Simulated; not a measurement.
Relaxation of Fe(3-CNacac)3 (C18H18FeN3O6) with UKS PBE-D4/def2-SVP.

```sh
$ dft run in.yaml --threads 2 --pin off --events-out ev --progress --plain --max-ram 22528MiB --backend cuda --devices 0, --max-vram 18GiB
```

```yaml
crystal:
  periodic: [false, false, false]
  atoms:
    - {symbol: Fe, position_ang: [0.000260, -0.002990, 0.005120]}
    - {symbol: O, position_ang: [-0.087790, 0.105650, 1.941480]}
    - {symbol: C, position_ang: [0.861130, 0.163160, 2.760180]}
    - {symbol: C, position_ang: [0.518530, 0.242530, 4.227060]}
    - {symbol: C, position_ang: [2.232870, 0.165660, 2.404790]}
    - {symbol: C, position_ang: [3.189270, 0.237890, 3.433080]}
    - {symbol: N, position_ang: [3.971960, 0.297120, 4.272190]}
    - {symbol: C, position_ang: [2.689900, 0.100240, 1.064790]}
    - {symbol: C, position_ang: [4.180360, 0.110440, 0.832640]}
    - {symbol: O, position_ang: [1.943630, 0.028780, 0.059110]}
    - {symbol: H, position_ang: [0.947370, -0.608030, 4.754380]}
    - {symbol: H, position_ang: [0.939590, 1.147640, 4.661940]}
    - {symbol: H, position_ang: [-0.561540, 0.242530, 4.348690]}
    - {symbol: H, position_ang: [4.642940, -0.737570, 1.334290]}
    - {symbol: H, position_ang: [4.382090, 0.062000, -0.233920]}
    - {symbol: H, position_ang: [4.614920, 1.017610, 1.248150]}
    - {symbol: O, position_ang: [-1.939720, -0.091770, -0.104750]}
    - {symbol: C, position_ang: [-2.756230, 0.858550, -0.167460]}
    - {symbol: C, position_ang: [-4.223350, 0.516740, -0.250060]}
    - {symbol: C, position_ang: [-2.399210, 2.229840, -0.173110]}
    - {symbol: C, position_ang: [-3.426400, 3.187420, -0.249100]}
    - {symbol: N, position_ang: [-4.265730, 3.969670, -0.310210]}
    - {symbol: C, position_ang: [-1.059290, 2.686110, -0.103890]}
    - {symbol: C, position_ang: [-0.824470, 4.176050, -0.117840]}
    - {symbol: O, position_ang: [-0.054420, 1.939260, -0.025000]}
    - {symbol: H, position_ang: [-4.754550, 0.952840, 0.594290]}
    - {symbol: H, position_ang: [-4.653850, 0.929570, -1.160760]}
    - {symbol: H, position_ang: [-4.345040, -0.563110, -0.241150]}
    - {symbol: H, position_ang: [-1.323280, 4.641560, 0.730280]}
    - {symbol: H, position_ang: [0.242720, 4.375020, -0.071360]}
    - {symbol: H, position_ang: [-1.240410, 4.610010, -1.025050]}
    - {symbol: O, position_ang: [0.111360, -1.939990, 0.089730]}
    - {symbol: C, position_ang: [0.165020, -2.756810, -0.860990]}
    - {symbol: C, position_ang: [0.237320, -4.224610, -0.521320]}
    - {symbol: C, position_ang: [0.166020, -2.397940, -2.231990]}
    - {symbol: C, position_ang: [0.236740, -3.423190, -3.191740]}
    - {symbol: N, position_ang: [0.294770, -4.261150, -3.975690]}
    - {symbol: C, position_ang: [0.101550, -1.056510, -2.684640]}
    - {symbol: C, position_ang: [0.113140, -0.818000, -4.173890]}
    - {symbol: O, position_ang: [0.029830, -0.053810, -1.933930]}
    - {symbol: H, position_ang: [-0.652680, -4.731090, -0.891270]}
    - {symbol: H, position_ang: [1.101060, -4.682170, -0.999830]}
    - {symbol: H, position_ang: [0.301680, -4.345620, 0.556680]}
    - {symbol: H, position_ang: [-0.733270, -1.318870, -4.640180]}
    - {symbol: H, position_ang: [0.063490, 0.249400, -4.370930]}
    - {symbol: H, position_ang: [1.021730, -1.230070, -4.608820]}
basis:
  gaussian: {orbitals: def2-SVP, fitting: {mean_field: def2-universal-jkfit}}
magnetization: {spin_polarized: true, initial_magnetization: 1}
hamiltonian: {xc: pbe, dispersion: d4}
scf: {lower_state_search: "off"}
output: {orbitals: {seedname: orbitals}}
relax: {f_tol: 0.03, max_steps: 70}
```

It took 86 s on 2 threads of AMD EPYC 7R13 on a shared host and a share (18 GiB) of an NVIDIA H100 80GB HBM3.

Positions (Å) and forces (eV/Å) at steps 1, 2, 3, 4, 5 of 13:

```xyz
46
step=1 energy=-70025.0765 eV
Fe    0.000   -0.003    0.005    0.285   -0.261    0.014
O    -0.088    0.106    1.941   -1.091   -0.067   -1.034
C     0.861    0.163    2.760    0.297   -0.001    0.719
C     0.519    0.243    4.227   -0.217   -0.027   -0.671
C     2.233    0.166    2.405   -0.128   -0.050   -0.255
C     3.189    0.238    3.433   -1.667   -0.089   -1.796
N     3.972    0.297    4.272    2.301    0.165    2.471
C     2.690    0.100    1.065    0.713   -0.051    0.575
C     4.180    0.110    0.833   -0.666   -0.003   -0.279
O     1.944    0.029    0.059   -1.053    0.085   -1.288
H     0.947   -0.608    4.754    0.279   -0.481    0.357
H     0.940    1.148    4.662    0.271    0.511    0.302
H    -0.562    0.243    4.349   -0.607    0.001    0.080
H     4.643   -0.738    1.334    0.312   -0.489    0.332
H     4.382    0.062   -0.234    0.130   -0.029   -0.612
H     4.615    1.018    1.248    0.311    0.528    0.277
O    -1.940   -0.092   -0.105    0.991   -1.019    0.183
C    -2.756    0.859   -0.167   -0.720    0.416   -0.059
C    -4.223    0.517   -0.250    0.689   -0.236    0.044
C    -2.399    2.230   -0.173    0.196   -0.175    0.012
C    -3.426    3.187   -0.249    1.797   -1.682    0.130
N    -4.266    3.970   -0.310   -2.476    2.309   -0.182
C    -1.059    2.686   -0.104   -0.455    0.674   -0.031
C    -0.824    4.176   -0.118    0.286   -0.675    0.036
O    -0.054    1.939   -0.025    1.087   -0.902   -0.027
H    -4.755    0.953    0.594   -0.353    0.288    0.477
H    -4.654    0.930   -1.161   -0.293    0.278   -0.522
H    -4.345   -0.563   -0.241   -0.087   -0.616    0.003
H    -1.323    4.642    0.730   -0.336    0.314    0.487
H     0.243    4.375   -0.071    0.612    0.132    0.028
H    -1.240    4.610   -1.025   -0.283    0.299   -0.530
O     0.111   -1.940    0.090   -0.257    1.100    1.204
C     0.165   -2.757   -0.861    0.147   -0.737   -0.509
C     0.237   -4.225   -0.521   -0.028    0.676    0.225
C     0.166   -2.398   -2.232    0.024    0.159    0.234
C     0.237   -3.423   -3.192   -0.165    1.784    1.682
N     0.295   -4.261   -3.976    0.178   -2.468   -2.311
C     0.102   -1.057   -2.685    0.074   -0.352   -0.683
C     0.113   -0.818   -4.174   -0.033    0.263    0.665
O     0.030   -0.054   -1.934   -0.084    1.170    0.945
H    -0.653   -4.731   -0.891   -0.517   -0.354   -0.249
H     1.101   -4.682   -1.000    0.492   -0.308   -0.306
H     0.302   -4.346    0.557    0.031   -0.082    0.616
H    -0.733   -1.319   -4.640   -0.487   -0.330   -0.324
H     0.063    0.249   -4.371   -0.031    0.611   -0.125
H     1.022   -1.230   -4.609    0.531   -0.279   -0.307
46
step=2 energy=-70025.5591 eV
Fe    0.003   -0.004    0.004    0.150   -0.137    0.009
O    -0.127    0.099    1.918   -0.344   -0.027   -0.505
C     0.831    0.145    2.744    0.101    0.051    0.329
C     0.462    0.229    4.206   -0.046   -0.034   -0.283
C     2.215    0.144    2.383   -0.049   -0.066   -0.164
C     3.182    0.221    3.420    0.230    0.011    0.240
N     3.984    0.284    4.280   -0.064   -0.006   -0.066
C     2.677    0.094    1.031    0.324    0.045    0.305
C     4.165    0.114    0.769   -0.283   -0.017   -0.077
O     1.924    0.051    0.013   -0.572   -0.012   -0.494
H     0.885   -0.631    4.752    0.079   -0.127    0.123
H     0.889    1.140    4.656    0.081    0.138    0.103
H    -0.633    0.236    4.315   -0.150   -0.002   -0.002
H     4.646   -0.749    1.259    0.109   -0.127    0.093
H     4.354    0.082   -0.314    0.010   -0.005   -0.148
H     4.614    1.023    1.201    0.105    0.139    0.082
O    -1.920   -0.121   -0.080    0.463   -0.322    0.065
C    -2.745    0.835   -0.154   -0.316    0.160   -0.050
C    -4.206    0.462   -0.234    0.291   -0.059    0.033
C    -2.386    2.218   -0.173    0.087   -0.078    0.003
C    -3.424    3.185   -0.251   -0.237    0.217   -0.017
N    -4.285    3.986   -0.315    0.064   -0.059    0.003
C    -1.034    2.677   -0.116   -0.178    0.296    0.019
C    -0.768    4.164   -0.126    0.082   -0.287   -0.005
O    -0.021    1.922   -0.047    0.353   -0.425   -0.008
H    -4.756    0.904    0.613   -0.124    0.082    0.126
H    -4.652    0.869   -1.157   -0.100    0.083   -0.140
H    -4.314   -0.633   -0.218   -0.001   -0.149    0.005
H    -1.266    4.643    0.734   -0.102    0.104    0.129
H     0.314    4.350   -0.083    0.151    0.012    0.005
H    -1.190    4.617   -1.038   -0.083    0.109   -0.142
O     0.085   -1.918    0.133   -0.060    0.586    0.453
C     0.170   -2.740   -0.828   -0.012   -0.341   -0.278
C     0.228   -4.204   -0.460    0.008    0.282    0.057
C     0.187   -2.376   -2.210    0.051    0.070    0.159
C     0.252   -3.413   -3.178    0.026   -0.247   -0.222
N     0.307   -4.273   -3.981   -0.005    0.069    0.063
C     0.118   -1.023   -2.670   -0.019   -0.132   -0.317
C     0.120   -0.760   -4.158    0.012    0.068    0.282
O     0.034   -0.011   -1.915   -0.034    0.384    0.473
H    -0.662   -4.725   -0.852   -0.131   -0.115   -0.074
H     1.111   -4.681   -0.919    0.126   -0.107   -0.080
H     0.267   -4.313    0.634    0.002    0.002    0.142
H    -0.732   -1.272   -4.637   -0.129   -0.099   -0.108
H     0.059    0.321   -4.345   -0.008    0.152   -0.010
H     1.039   -1.167   -4.612    0.141   -0.080   -0.110
46
step=3 energy=-70025.6230 eV
Fe   -0.001    0.002    0.004    0.030   -0.030    0.002
O    -0.154    0.105    1.893    0.014    0.033   -0.058
C     0.808    0.137    2.723    0.019   -0.047    0.104
C     0.430    0.209    4.183    0.008    0.011   -0.051
C     2.196    0.120    2.357   -0.047    0.021   -0.124
C     3.170    0.187    3.397    0.079   -0.011    0.077
N     3.975    0.242    4.255   -0.080   -0.009   -0.082
C     2.655    0.091    1.000    0.091   -0.036    0.138
C     4.139    0.105    0.721   -0.054    0.012   -0.007
O     1.894    0.060   -0.022   -0.100    0.001   -0.065
H     0.846   -0.660    4.733   -0.007    0.016   -0.008
H     0.863    1.117    4.651   -0.012   -0.020    0.003
H    -0.671    0.223    4.280    0.021   -0.001   -0.004
H     4.630   -0.766    1.201   -0.006    0.020   -0.010
H     4.312    0.083   -0.369   -0.006    0.000    0.023
H     4.606    1.012    1.159    0.002   -0.019   -0.013
O    -1.904   -0.133   -0.068    0.046    0.002   -0.017
C    -2.736    0.825   -0.149   -0.086    0.043    0.039
C    -4.193    0.435   -0.216    0.050    0.003   -0.012
C    -2.378    2.212   -0.174    0.058   -0.056    0.003
C    -3.421    3.182   -0.253   -0.072    0.066   -0.003
N    -4.282    3.983   -0.318    0.077   -0.071    0.004
C    -1.022    2.671   -0.119   -0.040    0.074   -0.051
C    -0.741    4.153   -0.138   -0.001   -0.048    0.017
O    -0.006    1.909   -0.057   -0.002   -0.038    0.021
H    -4.750    0.880    0.634    0.004   -0.008   -0.015
H    -4.655    0.836   -1.142   -0.004   -0.008    0.021
H    -4.286   -0.665   -0.192    0.005    0.025   -0.001
H    -1.235    4.649    0.723    0.008    0.004   -0.020
H     0.350    4.326   -0.099   -0.024   -0.006    0.000
H    -1.164    4.615   -1.054    0.007   -0.002    0.016
O     0.071   -1.886    0.165   -0.012    0.097    0.059
C     0.168   -2.716   -0.798    0.067   -0.092   -0.126
C     0.231   -4.174   -0.413   -0.025    0.050    0.004
C     0.209   -2.353   -2.184   -0.042    0.056    0.117
C     0.283   -3.398   -3.152    0.026   -0.082   -0.071
N     0.344   -4.260   -3.952   -0.004    0.084    0.077
C     0.123   -0.998   -2.652    0.051   -0.026   -0.096
C     0.134   -0.727   -4.136   -0.013   -0.005    0.049
O     0.026    0.018   -1.894   -0.034   -0.010    0.053
H    -0.653   -4.712   -0.815    0.023   -0.003    0.013
H     1.125   -4.658   -0.856   -0.021    0.010    0.011
H     0.253   -4.267    0.687   -0.002    0.005   -0.027
H    -0.713   -1.246   -4.631    0.020    0.012   -0.003
H     0.063    0.361   -4.314    0.002   -0.021    0.005
H     1.061   -1.125   -4.596   -0.018    0.007    0.006
46
step=4 energy=-70025.6279 eV
Fe   -0.008    0.008    0.003    0.008   -0.009   -0.001
O    -0.160    0.113    1.888    0.031    0.012    0.020
C     0.804    0.126    2.718   -0.009    0.045    0.025
C     0.427    0.200    4.175    0.010   -0.019   -0.004
C     2.190    0.103    2.345   -0.013   -0.043   -0.043
C     3.167    0.151    3.383    0.025   -0.011    0.019
N     3.974    0.191    4.240   -0.033   -0.004   -0.032
C     2.646    0.078    0.989    0.021    0.049    0.039
C     4.126    0.099    0.703   -0.007   -0.022    0.003
O     1.881    0.061   -0.033    0.015   -0.002   -0.002
H     0.835   -0.673    4.725   -0.007    0.011   -0.003
H     0.868    1.102    4.647   -0.007   -0.014   -0.009
H    -0.673    0.224    4.272    0.014   -0.002   -0.001
H     4.624   -0.774    1.173   -0.001    0.013   -0.009
H     4.293    0.083   -0.389   -0.004   -0.001    0.013
H     4.596    1.003    1.142   -0.010   -0.012   -0.009
O    -1.907   -0.128   -0.065   -0.024    0.023    0.011
C    -2.741    0.830   -0.140   -0.013    0.000   -0.060
C    -4.194    0.437   -0.208    0.001    0.009    0.020
C    -2.382    2.216   -0.175    0.017   -0.018   -0.001
C    -3.425    3.185   -0.254   -0.014    0.013    0.001
N    -4.286    3.985   -0.320    0.023   -0.021    0.000
C    -1.026    2.675   -0.130   -0.002    0.016    0.063
C    -0.742    4.155   -0.146   -0.007   -0.002   -0.022
O    -0.010    1.912   -0.061   -0.025    0.023   -0.014
H    -4.754    0.877    0.642    0.001   -0.009   -0.009
H    -4.661    0.837   -1.132    0.009   -0.004    0.015
H    -4.284   -0.664   -0.186    0.001    0.014    0.002
H    -1.238    4.653    0.713    0.005   -0.010   -0.014
H     0.348    4.325   -0.102   -0.014   -0.002   -0.003
H    -1.160    4.620   -1.062    0.009    0.000    0.010
O     0.069   -1.872    0.175    0.012   -0.014    0.006
C     0.181   -2.704   -0.787   -0.066   -0.027   -0.042
C     0.234   -4.159   -0.395    0.024    0.008   -0.001
C     0.223   -2.345   -2.171    0.041    0.019    0.044
C     0.317   -3.391   -3.136    0.015   -0.025   -0.018
N     0.395   -4.255   -3.933   -0.001    0.036    0.031
C     0.132   -0.993   -2.646   -0.036    0.002   -0.028
C     0.141   -0.723   -4.129    0.015   -0.009    0.005
O     0.017    0.024   -1.890   -0.009   -0.030   -0.019
H    -0.646   -4.700   -0.801    0.013    0.013    0.007
H     1.131   -4.649   -0.826   -0.012    0.001    0.011
H     0.245   -4.247    0.706    0.001    0.003   -0.014
H    -0.699   -1.251   -4.626    0.014    0.009    0.009
H     0.060    0.364   -4.307    0.002   -0.014    0.002
H     1.072   -1.113   -4.588   -0.012    0.007    0.003
46
step=5 energy=-70025.6318 eV
Fe   -0.018    0.019    0.002   -0.019    0.016   -0.002
O    -0.165    0.129    1.885    0.035    0.014    0.059
C     0.801    0.122    2.713   -0.030    0.004   -0.040
C     0.430    0.184    4.170    0.006   -0.003    0.025
C     2.185    0.082    2.333    0.015   -0.019    0.031
C     3.166    0.105    3.369   -0.004   -0.004   -0.011
N     3.976    0.125    4.223   -0.010   -0.006   -0.007
C     2.637    0.072    0.977   -0.035    0.005   -0.045
C     4.114    0.084    0.683    0.024   -0.009    0.006
O     1.867    0.070   -0.043    0.070    0.014    0.039
H     0.830   -0.698    4.711   -0.002    0.003   -0.007
H     0.879    1.076    4.652   -0.002   -0.005   -0.006
H    -0.670    0.217    4.270    0.003   -0.001    0.002
H     4.610   -0.793    1.146   -0.004    0.002   -0.003
H     4.274    0.072   -0.409   -0.001   -0.001    0.000
H     4.593    0.982    1.123   -0.005    0.000   -0.003
O    -1.916   -0.117   -0.063   -0.047    0.018    0.006
C    -2.752    0.840   -0.140    0.033   -0.020    0.020
C    -4.204    0.446   -0.196   -0.027    0.007   -0.011
C    -2.392    2.225   -0.176   -0.020    0.017   -0.002
C    -3.435    3.194   -0.256    0.020   -0.018    0.003
N    -4.295    3.994   -0.322   -0.016    0.015   -0.002
C    -1.037    2.686   -0.131    0.026   -0.032   -0.015
C    -0.751    4.164   -0.160   -0.010    0.027    0.008
O    -0.021    1.922   -0.064   -0.022    0.044   -0.011
H    -4.758    0.886    0.658    0.008   -0.001    0.001
H    -4.679    0.843   -1.115    0.001   -0.001    0.003
H    -4.291   -0.654   -0.171   -0.002   -0.001    0.000
H    -1.246    4.671    0.694    0.001   -0.001   -0.003
H     0.339    4.332   -0.117    0.000    0.002    0.000
H    -1.168    4.623   -1.080    0.002   -0.008    0.000
O     0.060   -1.857    0.184   -0.005   -0.070   -0.034
C     0.184   -2.693   -0.775   -0.009    0.036    0.042
C     0.247   -4.144   -0.375    0.006   -0.023   -0.004
C     0.241   -2.336   -2.158    0.023   -0.017   -0.029
C     0.360   -3.386   -3.118    0.001    0.005    0.010
N     0.458   -4.250   -3.910    0.004    0.011    0.008
C     0.135   -0.989   -2.641   -0.014    0.030    0.036
C     0.155   -0.724   -4.123    0.005   -0.007   -0.025
O     0.001    0.029   -1.889   -0.005   -0.036   -0.055
H    -0.625   -4.695   -0.784    0.002    0.006    0.002
H     1.150   -4.630   -0.796   -0.001    0.005    0.004
H     0.250   -4.224    0.726    0.001    0.001    0.000
H    -0.675   -1.261   -4.627    0.005    0.003    0.007
H     0.065    0.361   -4.305    0.001   -0.003   -0.001
H     1.094   -1.105   -4.574   -0.003    0.003    0.006
```

Single mean-field runs in def2-SVP are fitted with def2-universal-jkfit.
